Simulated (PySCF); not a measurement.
C2H10FNSi2, SMILES NC[SiH2]C[SiH2]F. Atoms are numbered in the order given.

```xyz
16

N     -3.5181    -0.4014    -0.3942
C     -2.4463    -0.3249     0.5970
Si    -0.7973     0.0535    -0.2614
C      0.6305    -0.0137     0.9862
Si     2.3294    -0.0801     0.2173
F      2.3547     0.9289    -1.0691
H     -3.3880    -1.2111    -1.0006
H     -4.4281    -0.5198     0.0515
H     -2.3296    -1.2201     1.2495
H     -2.6496     0.5181     1.2818
H     -0.5692    -0.9796    -1.3191
H     -0.8463     1.3933    -0.9059
H      0.5572     0.8626     1.6535
H      0.5082    -0.9117     1.6190
H      3.3969     0.3706     1.1523
H      2.6282    -1.4495    -0.2826
```
Charge 0, spin multiplicity 1.

Geometry optimised at B3LYP-D3(BJ)/def2-SVP. This is a generated structure with no PubChem entry under its InChIKey; it may be hypothetical. One conformer was computed; it need not be the lowest.

All values below come from HF/def2-TZVP in PySCF.

Atomic charges (e):

```json
[
 {"atom": "N1", "Löwdin": "-0.20", "Mulliken": "-0.57", "meta-Löwdin": "-0.52", "IAO": "-0.59"},
 {"atom": "C2", "Löwdin": "-0.45", "Mulliken": "-0.21", "meta-Löwdin": "-0.31", "IAO": "-0.40"},
 {"atom": "Si3", "Löwdin": "0.35", "Mulliken": "0.43", "meta-Löwdin": "0.81", "IAO": "0.97"},
 {"atom": "C4", "Löwdin": "-0.51", "Mulliken": "-0.58", "meta-Löwdin": "-0.73", "IAO": "-0.90"},
 {"atom": "Si5", "Löwdin": "0.29", "Mulliken": "0.71", "meta-Löwdin": "1.12", "IAO": "1.29"},
 {"atom": "F6", "Löwdin": "-0.09", "Mulliken": "-0.44", "meta-Löwdin": "-0.57", "IAO": "-0.60"},
 {"atom": "H7", "Löwdin": "0.15", "Mulliken": "0.23", "meta-Löwdin": "0.21", "IAO": "0.24"},
 {"atom": "H8", "Löwdin": "0.14", "Mulliken": "0.22", "meta-Löwdin": "0.21", "IAO": "0.24"},
 {"atom": "H9", "Löwdin": "0.11", "Mulliken": "0.08", "meta-Löwdin": "0.07", "IAO": "0.09"},
 {"atom": "H10", "Löwdin": "0.12", "Mulliken": "0.10", "meta-Löwdin": "0.10", "IAO": "0.12"},
 {"atom": "H11", "Löwdin": "-0.05", "Mulliken": "-0.07", "meta-Löwdin": "-0.16", "IAO": "-0.19"},
 {"atom": "H12", "Löwdin": "-0.04", "Mulliken": "-0.04", "meta-Löwdin": "-0.14", "IAO": "-0.17"},
 {"atom": "H13", "Löwdin": "0.14", "Mulliken": "0.13", "meta-Löwdin": "0.12", "IAO": "0.14"},
 {"atom": "H14", "Löwdin": "0.15", "Mulliken": "0.13", "meta-Löwdin": "0.12", "IAO": "0.14"},
 {"atom": "H15", "Löwdin": "-0.06", "Mulliken": "-0.07", "meta-Löwdin": "-0.15", "IAO": "-0.19"},
 {"atom": "H16", "Löwdin": "-0.06", "Mulliken": "-0.07", "meta-Löwdin": "-0.16", "IAO": "-0.20"}
]
```

### Question
Give the Mayer and Wiberg (Löwdin basis) orders of the bonds. (An estimate is asked for; the answer gives what the named calculation found.)

### Answer

| bond | Mayer | Wiberg |
|---|---|---|
| N1–C2 | 0.94 | 1.45 |
| C2–Si3 | 0.96 | 1.10 |
| Si3–C4 | 0.92 | 1.12 |
| C4–Si5 | 1.00 | 1.19 |
| Si5–F6 | 0.91 | 1.57 |
| N1–H7 | 0.94 | 0.96 |
| N1–H8 | 0.94 | 0.96 |
| C2–H9 | 0.96 | 0.89 |
| C2–H10 | 0.96 | 0.88 |
| Si3–H11 | 0.98 | 0.92 |
| Si3–H12 | 0.99 | 0.92 |
| C4–H13 | 0.94 | 0.85 |
| C4–H14 | 0.93 | 0.84 |
| Si5–H15 | 0.98 | 0.94 |
| Si5–H16 | 0.97 | 0.94 |
